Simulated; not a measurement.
Cu(CO)(OMe) (C₂H₃CuO₂). Total charge 0; singlet. Geometry PBE-D4/def2-SVP.

Cartesian coordinates in Å:
```
Cu 0.406 0.588 -1.067
C 1.187 1.924 -1.914
O 1.709 2.831 -2.401
O -0.370 -0.736 -0.216
C -0.661 -1.067 1.098
H -1.322 -0.319 1.609
H 0.250 -1.174 1.742
H -1.198 -2.046 1.149
```

The 6-31G sets use Cartesian d functions. B3LYP takes the VWN-RPA correlation.

Task: Estimate the orbital energies around the gap (eV) with HF/6-31G, PBE-D4/def2-SVP, BLYP-D4/def2-TZVP, B3LYP-D4/6-31G, PBE0-D4/def2-TZVP.

Result: 
```json
{"orbital": "HOMO−9", "HF/6-31G": "-15.47", "PBE-D4/def2-SVP": "-10.37", "BLYP-D4/def2-TZVP": "-10.49", "B3LYP-D4/6-31G": "-11.79", "PBE0-D4/def2-TZVP": "-12.01"}
{"orbital": "HOMO−8", "HF/6-31G": "-15.34", "PBE-D4/def2-SVP": "-9.89", "BLYP-D4/def2-TZVP": "-9.98", "B3LYP-D4/6-31G": "-11.41", "PBE0-D4/def2-TZVP": "-11.51"}
{"orbital": "HOMO−7", "HF/6-31G": "-14.95", "PBE-D4/def2-SVP": "-9.81", "BLYP-D4/def2-TZVP": "-9.92", "B3LYP-D4/6-31G": "-11.23", "PBE0-D4/def2-TZVP": "-11.45"}
{"orbital": "HOMO−6", "HF/6-31G": "-14.17", "PBE-D4/def2-SVP": "-7.95", "BLYP-D4/def2-TZVP": "-8.08", "B3LYP-D4/6-31G": "-8.66", "PBE0-D4/def2-TZVP": "-9.90"}
{"orbital": "HOMO−5", "HF/6-31G": "-14.17", "PBE-D4/def2-SVP": "-7.89", "BLYP-D4/def2-TZVP": "-8.01", "B3LYP-D4/6-31G": "-8.62", "PBE0-D4/def2-TZVP": "-9.82"}
{"orbital": "HOMO−4", "HF/6-31G": "-13.72", "PBE-D4/def2-SVP": "-7.16", "BLYP-D4/def2-TZVP": "-7.41", "B3LYP-D4/6-31G": "-7.89", "PBE0-D4/def2-TZVP": "-9.64"}
{"orbital": "HOMO−3", "HF/6-31G": "-13.53", "PBE-D4/def2-SVP": "-7.16", "BLYP-D4/def2-TZVP": "-7.41", "B3LYP-D4/6-31G": "-7.89", "PBE0-D4/def2-TZVP": "-9.64"}
{"orbital": "HOMO−2", "HF/6-31G": "-11.62", "PBE-D4/def2-SVP": "-6.98", "BLYP-D4/def2-TZVP": "-7.12", "B3LYP-D4/6-31G": "-7.81", "PBE0-D4/def2-TZVP": "-8.74"}
{"orbital": "HOMO−1", "HF/6-31G": "-9.49", "PBE-D4/def2-SVP": "-5.27", "BLYP-D4/def2-TZVP": "-5.54", "B3LYP-D4/6-31G": "-6.34", "PBE0-D4/def2-TZVP": "-6.75"}
{"orbital": "HOMO", "HF/6-31G": "-9.49", "PBE-D4/def2-SVP": "-5.11", "BLYP-D4/def2-TZVP": "-5.36", "B3LYP-D4/6-31G": "-6.21", "PBE0-D4/def2-TZVP": "-6.56"}
{"orbital": "LUMO", "HF/6-31G": "0.93", "PBE-D4/def2-SVP": "-2.87", "BLYP-D4/def2-TZVP": "-3.02", "B3LYP-D4/6-31G": "-2.32", "PBE0-D4/def2-TZVP": "-2.30"}
{"orbital": "LUMO+1", "HF/6-31G": "1.00", "PBE-D4/def2-SVP": "-2.79", "BLYP-D4/def2-TZVP": "-2.94", "B3LYP-D4/6-31G": "-2.24", "PBE0-D4/def2-TZVP": "-2.25"}
{"orbital": "LUMO+2", "HF/6-31G": "3.05", "PBE-D4/def2-SVP": "-0.21", "BLYP-D4/def2-TZVP": "-0.40", "B3LYP-D4/6-31G": "0.52", "PBE0-D4/def2-TZVP": "0.38"}
{"orbital": "LUMO+3", "HF/6-31G": "3.73", "PBE-D4/def2-SVP": "1.56", "BLYP-D4/def2-TZVP": "1.00", "B3LYP-D4/6-31G": "1.04", "PBE0-D4/def2-TZVP": "1.96"}
{"orbital": "LUMO+4", "HF/6-31G": "3.76", "PBE-D4/def2-SVP": "2.22", "BLYP-D4/def2-TZVP": "1.44", "B3LYP-D4/6-31G": "1.12", "PBE0-D4/def2-TZVP": "2.31"}
{"orbital": "LUMO+5", "HF/6-31G": "4.61", "PBE-D4/def2-SVP": "2.62", "BLYP-D4/def2-TZVP": "1.99", "B3LYP-D4/6-31G": "1.82", "PBE0-D4/def2-TZVP": "3.08"}
```

Run times: 5 timed runs behind this (inputs of 8 atoms) needed 0.35 to 3.3 s of wall time each (median 0.95 s), on 4 threads of Arm Neoverse V2. Among them: PBE-D4/def2-SVP single point, 0.8 s; B3LYP-D4/6-31G single point, 0.95 s; BLYP-D4/def2-TZVP single point, 1.9 s; PBE0-D4/def2-TZVP single point, 3.3 s. Launch command: `dft run in.yaml --threads 4 --pin off --events-out ev --progress --plain --max-ram 3916MiB`. The times give a sense of scale, and aren't a controlled comparison. The hosts were shared, so the times are rough. The program was a development build.
